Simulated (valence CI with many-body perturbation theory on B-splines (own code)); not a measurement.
**Level structure of Db⁷³⁺**

Calculated by relativistic CI+MBPT: four valence electrons over a frozen Dirac-Fock core [Ar] 3d10, radial functions for each j: 11 s, 11 p, 10 d, 8 f, 5 g, 2 h, with the one-electron correlation potential Σ1 (screened to all orders), the two-electron term Σ2, the three-electron term Σ3, Breit, model QED; selected single and double excitations, second order for the rest, scaled by the run's own slope (own B-spline code, finite nucleus).

The last digits are not significant, and no measured levels were compared; by estimate large intervals hold to a few tenths of a per cent, small ones and those within an open d or f shell to about a per cent. Among the levels kept, up to 610 cm⁻¹ of a level comes from second order outside the variational space, and about a tenth of that is noise between levels of different J, which matters for small intervals.

Levels 91 to 135 of 170, with energies above the lowest level, (4s^2 4p1/2^2) J=0. "Leading %" is the weight of the configuration and term that name the level; weights of strongly mixed levels are sums over their largest components and can fall short. In the jj column 3d3/2^4 stands for four electrons in 3d with j = 3/2.

| No. | Configuration | Term | J | E (eV) | Leading % | g | Leading jj | Second component |
| --- | --- | --- | --- | --- | --- | --- | --- | --- |
| 91 | 4s4p4d² | ³D° | 1 | 2050.1 | 27 | 0.953 | 4s 4p1/2 4d3/2^2 (99 %) | 16 % 4s4p4d² ⁵F° |
| 92 | 4s4p4d² | ³D° | 1 | 2051.9 | 31 | 0.906 | 4s 4p1/2 4d3/2^2 (96 %) | 19 % 4s4p4d² ⁵F° |
| 93 | 4s4p4d² | ³D° | 2 | 2056.8 | 28 | 1.131 | 4s 4p1/2 4d3/2^2 (95 %) | 16 % 4s4p4d² ⁵F° |
| 94 | 4p³4d | ³F° | 4 | 2084.9 | 48 | 1.234 | 4p1/2^2 4p3/2 4d5/2 (92 %) | 21 % 4p³4d ⁵D° |
| 95 | 4p³4d | ³D° | 2 | 2093.3 | 32 | 1.212 | 4p1/2^2 4p3/2 4d5/2 (92 %) | 20 % 4p³4d ³P° |
| 96 | 4p³4d | ³D° | 3 | 2107.6 | 41 | 1.204 | 4p1/2^2 4p3/2 4d5/2 (89 %) | 14 % 4p³4d ¹F° |
| 97 | 4p³4d | ³D° | 1 | 2114.6 | 28 | 1.077 | 4p1/2^2 4p3/2 4d5/2 (90 %) | 26 % 4p³4d ³P° |
| 98 | 4s²4d² | ³F | 4 | 2115.8 | 70 | 1.174 | 4s^2 4d5/2^2 (93 %) | 24 % 4s²4d² ¹G |
| 99 | 4s²4d² | ¹D | 2 | 2119.2 | 47 | 1.187 | 4s^2 4d5/2^2 (96 %) | 43 % 4s²4d² ³P |
| 100 | 4s²4d² | ¹S | 0 | 2133.3 | 63 |  | 4s^2 4d5/2^2 (98 %) | 35 % 4s²4d² ³P |
| 101 | 4s4p4d² | ⁵G° | 3 | 2136.9 | 26 | 1.085 | 4s 4p1/2 4d3/2 4d5/2 (80 %) | 15 % 4s4p4d² ⁵F° |
| 102 | 4s4p4d² | ⁵G° | 4 | 2139.5 | 22 | 1.059 | 4s 4p1/2 4d3/2 4d5/2 (76 %) | 19 % 4s4p4d² ³G° |
| 103 | 4s4p4d² | ⁵D° | 2 | 2140.4 | 23 | 1.184 | 4s 4p1/2 4d3/2 4d5/2 (85 %) | 22 % 4s4p4d² ³D° |
| 104 | 4s4p4d² | ⁵P° | 1 | 2144.0 | 36 | 1.770 | 4s 4p1/2 4d3/2 4d5/2 (96 %) | 34 % 4s4p4d² ⁵D° |
| 105 | 4s4p³ | ³P° | 2 | 2147.8 | 46 | 1.449 | 4s 4p3/2^3 (91 %) | 18 % 4s4p³ ⁵S° |
| 106 | 4s4p4d² | ³H° | 5 | 2150.4 | 23 | 1.096 | 4s 4p1/2 4d3/2 4d5/2 (71 %) | 17 % 4s4p4d² ¹H° |
| 107 | 4s4p4d² | ³H° | 4 | 2155.9 | 27 | 0.976 | 4s 4p1/2 4d3/2 4d5/2 (83 %) | 14 % 4s4p4d² ³G° |
| 108 | 4s4p²4f | ⁵G° | 2 | 2158.8 | 24 | 0.933 | 4s 4p1/2 4p3/2 4f5/2 (72 %) | 23 % 4s4p²4f ⁵F° |
| 109 | 4s4p²4f | ⁵G° | 3 | 2158.9 | 29 | 1.037 | 4s 4p1/2 4p3/2 4f5/2 (61 %) | 18 % 4s4p²4f ³G° |
| 110 | 4s4p4d² | ³G° | 3 | 2160.4 | 27 | 0.998 | 4s 4p1/2 4d3/2 4d5/2 (70 %) | 13 % 4s4p4d² ³F° |
| 111 | 4s4p²4f | ⁵F° | 1 | 2160.6 | 68 | 0.304 | 4s 4p1/2 4p3/2 4f5/2 (92 %) | 12 % 4s4p²4f ³D° |
| 112 | 4s4p²4f | ⁵G° | 4 | 2165.8 | 24 | 1.151 | 4s 4p1/2 4p3/2 4f5/2 (58 %) | 15 % 4s4p²4f ³F° |
| 113 | 4s4p4d² | ⁵G° | 2 | 2166.8 | 10 | 0.975 | 4s 4p1/2 4d3/2 4d5/2 (76 %) | 9 % 4s4p4d² ³F° |
| 114 | 4s4p4d² | ³D° | 1 | 2168.9 | 19 | 0.918 | 4s 4p1/2 4d3/2 4d5/2 (65 %) | 10 % 4s4p²4f ³D° |
| 115 | 4s4p²4f | ³G° | 4 | 2169.2 | 32 | 1.105 | 4s 4p1/2 4p3/2 4f5/2 (77 %) | 13 % 4s4p²4f ⁵G° |
| 116 | 4s4p²4f | ³F° | 3 | 2169.5 | 15 | 1.137 | 4s 4p1/2 4d3/2 4d5/2 (50 %) | 9 % 4s4p²4f ³G° |
| 117 | 4s4p4d² | ³P° | 0 | 2172.2 | 49 |  | 4s 4p1/2 4d3/2 4d5/2 (96 %) | 25 % 4s4p4d² ⁵D° |
| 118 | 4s4p³ | ¹P° | 1 | 2172.5 | 24 | 1.110 | 4s 4p3/2^3 (67 %) | 17 % 4s4p³ ³D° |
| 119 | 4s4p²4f | ³F° | 2 | 2175.3 | 16 | 1.145 | 4s 4p1/2 4d3/2 4d5/2 (55 %) | 10 % 4s4p4d² ⁵D° |
| 120 | 4s4p4d² | ³G° | 3 | 2182.3 | 12 | 1.059 | 4s 4p1/2 4d3/2 4d5/2 (67 %) | 10 % 4s4p4d² ³D° |
| 121 | 4s4p4d² | ⁵S° | 2 | 2184.0 | 12 | 1.346 | 4s 4p1/2 4d3/2 4d5/2 (60 %) | 11 % 4s4p²4f ³F° |
| 122 | 4s4p²4f | ³F° | 3 | 2184.4 | 15 | 1.140 | 4s 4p1/2 4p3/2 4f5/2 (55 %) | 11 % 4s4p²4f ⁵D° |
| 123 | 4s4p²4f | ³H° | 5 | 2184.9 | 24 | 1.125 | 4s 4p1/2 4p3/2 4f5/2 (64 %) | 22 % 4s4p²4f ⁵G° |
| 124 | 4s4p²4f | ³P° | 0 | 2186.0 | 62 |  | 4s 4p1/2 4p3/2 4f5/2 (98 %) | 36 % 4s4p²4f ⁵D° |
| 125 | 4s4p²4f | ³P° | 1 | 2186.6 | 28 | 1.165 | 4s 4p1/2 4p3/2 4f5/2 (76 %) | 26 % 4s4p²4f ⁵D° |
| 126 | 4s4p²4f | ⁵D° | 4 | 2188.7 | 17 | 1.185 | 4s 4p1/2 4d3/2 4d5/2 (38 %) | 14 % 4s4p4d² ³F° |
| 127 | 4s4p²4f | ³G° | 3 | 2190.0 | 54 | 0.920 | 4s 4p1/2 4p3/2 4f5/2 (84 %) | 10 % 4s4p²4f ⁵F° |
| 128 | 4s4p²4f | ³D° | 2 | 2190.3 | 17 | 1.098 | 4s 4p1/2 4d3/2 4d5/2 (53 %) | 10 % 4s4p4d² ³F° |
| 129 | 4s4p4d² | ¹P° | 1 | 2196.8 | 15 | 1.123 | 4s 4p1/2 4d3/2 4d5/2 (81 %) | 12 % 4s4p4d² ³D° |
| 130 | 4s4p²4f | ³F° | 2 | 2196.9 | 37 | 0.791 | 4s 4p1/2 4p3/2 4f5/2 (91 %) | 20 % 4s4p²4f ¹D° |
| 131 | 4s4p²4f | ⁵F° | 5 | 2197.8 | 49 | 1.296 | 4s 4p1/2 4p3/2 4f7/2 (97 %) | 27 % 4s4p²4f ⁵G° |
| 132 | 4s4p²4f | ³H° | 4 | 2199.9 | 31 | 1.001 | 4s 4p1/2 4p3/2 4f5/2 (60 %) | 17 % 4s4p²4f ³G° |
| 133 | 4s4p²4f | ³F° | 2 | 2201.3 | 32 | 0.936 | 4s 4p1/2 4p3/2 4f5/2 (66 %) | 10 % 4s4p²4f ³D° |
| 134 | 4s4p²4f | ³D° | 3 | 2202.7 | 38 | 1.187 | 4s 4p1/2 4p3/2 4f7/2 (89 %) | 21 % 4s4p²4f ⁵D° |
| 135 | 4s4p²4f | ³G° | 4 | 2205.0 | 39 | 1.197 | 4s 4p1/2 4p3/2 4f7/2 (60 %) | 14 % 4s4p²4f ⁵D° |

Where two levels of one J and parity lie close, their mixing, g and order are uncertain.

Cost: the run behind this took 2.5 min (wall time) on one thread of Arm Neoverse V1. The host was shared, so the time is rough.
